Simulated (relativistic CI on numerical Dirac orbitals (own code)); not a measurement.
# Radial parameters of Rn⁸⁴⁺

Calculated at this level of theory: Dirac-Coulomb-Breit CI, separate exchange-only KLI orbitals for each configuration, a model potential for QED, unscaled Slater integrals (own radial code, finite nucleus).

Slater integrals F^k, G^k are unscaled and averaged over j, outside the closed core (none); ζ comes from projecting the Hamiltonian with its Breit term on Σ l·s of the shell.

- 1s 2s: G^0(1s,2s) = 641650 cm⁻¹; <r>(1s) = 0.0149, <r^2>(1s) = 0.000309, <r>(2s) = 0.0594, <r^2>(2s) = 0.004228 (bohr units).
- 1s 2p: G^1(1s,2p) = 891090, ζ(2p) = 1.6999e+07 cm⁻¹; <r>(1s) = 0.0149, <r^2>(1s) = 0.000309, <r>(2p) = 0.05354, <r^2>(2p) = 0.003517 (bohr units).
- 1s 3s: G^0(1s,3s) = 164820 cm⁻¹; <r>(1s) = 0.01489, <r^2>(1s) = 0.0003086, <r>(3s) = 0.1396, <r^2>(3s) = 0.02241 (bohr units).

Averages of the first 10 configurations, taken without configuration mixing, which lowers the lowest level and can move excited configurations by several eV; other configurations of the list can lie among them:

```
Configuration  Parity  States  Average energy above the lowest level (eV)
          1s2    even       1                                           1
        1s 2s    even       4                                       82363
        1s 2p     odd      12                                       84577
        1s 3s    even       4                                       98574
        1s 3p     odd      12                                       99230
        1s 3d    even      20                                       99700
        1s 4s    even       4                                      104096
        1s 4p     odd      12                                      104369
        1s 4d    even      20                                      104567
        1s 4f     odd      28                                      104638
```

Timing: a run of the calculation behind this needed 2.4 s on one thread (processor not recorded).
